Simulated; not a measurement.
Reactions of `FC(F)O[SiH3]`.

Isolated molecules relaxed with PBE0-D4/def2-TZVP; ΔE leaves out vibrations. CCSD(T)/CBS is the MP2 limit (def2-TZVPP, def2-QZVPP) plus CCSD(T) − MP2 in def2-TZVPP, frozen cores. This one scheme is used for every species, atoms too. No spin–orbit coupling; open shells (•) take unrestricted orbitals. Spin–orbit coupling would lower the free atoms: a little for C, F, O, Si. Bonds to Ge are less sure, by a few kJ/mol each and by 10 to 20 or more in all where they break to atoms, as the def2 sets lack core-valence functions. Scalar relativity is left out up to krypton. Each species was taken in one conformer, which may not be the lowest.

```tsv
reaction	CCSD/CBS(def2) (kJ/mol)
`FC(F)O[SiH3]` + `CO[SiH](C)Cl` → `CO[SiH]([SiH3])Cl` + `COC(F)F`	191
`FC(F)O[SiH3]` → `C[Si](O)(F)F`	-509
`FC(F)O[SiH3]` → `O[SiH2]C(F)F`	6
`FC(F)O[SiH3]` + NH₃ → `NC(F)O[SiH3]` + H–F	-3
`FC(F)O[SiH3]` + `NBS` → `[SiH3]NBS` + `OC(F)F`	38
`FC(F)O[SiH3]` + `[SH][GeH3]` → `[SiH3][S][GeH3]` + `OC(F)F`	19
`FC(F)O[SiH3]` + `CN[SiH2]N` → `CN[SiH](N)[SiH3]` + `OC(F)F`	91
`FC(F)O[SiH3]` + `FC1C=C1` → `FC1([SiH3])C=C1` + `OC(F)F`	94
`FC(F)O[SiH3]` → C• + 2 F• + 4 H• + O• + Si•	3222
`FC(F)O[SiH3]` + `N#CO` → `N#CO[SiH3]` + `OC(F)F`	-12
```

**Question.** Give the CCSD(T)/CBS values in the same order. (Best estimate.)

**Answer.** The program gave: 189, -507, 5, -5, 36, 16, 87, 90, 3273, -12 kJ/mol.

Largest T1 diagnostic: 0.014, for `N#CO`.

Wall-clock times of runs on species here: PBE0-D4/def2-TZVP vibrational analysis (17 runs), 1.2 s to 3.5 min each. They ran on 2 to 4 threads of various AMD EPYC, Arm Neoverse and Intel Xeon processors (where recorded), plus one NVIDIA H100 GPU for one of the runs. Some shared hosts and GPUs; development build.
